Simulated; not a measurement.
Coupled-cluster diagnostics for the cluster Zn2F2⁺.

Geometry of the doublet (PBE0-D4/def2-SVP):

```xyz
4

Zn   -0.072   -0.957    1.079
Zn    0.072    0.957   -1.079
F     1.266   -0.105   -0.009
F    -1.266    0.105    0.009
```

Correlated methods freeze 20 core orbitals. Another isomer (doublet) lies 0.42 eV lower at PBE0-D4/def2-TZVP; other spin states weren't run for this one.

Estimate the CCSD(T) correlation energy, the shares of MP2 and (T), T1 and the reference's ⟨S²⟩ for: charge 1, doublet, own geometry in def2-SVP; and the rough time on 4 threads of Arm Neoverse V1 on a shared host.


```csv
state,basis,correlation (eV),MP2 share (%),(T) share (%),T1,⟨S²⟩ (pure),wall time,remarks
"charge 1, doublet, own geometry",def2-SVP,-25.246,101.9,2.2,0.015,0.76 (0.75),19 s,flagged by the program
```
Customary marks for T1 are 0.02 (closed shells), 0.045 (open shells) and about 0.05 (3d metals). T1 stays under 0.02 throughout.
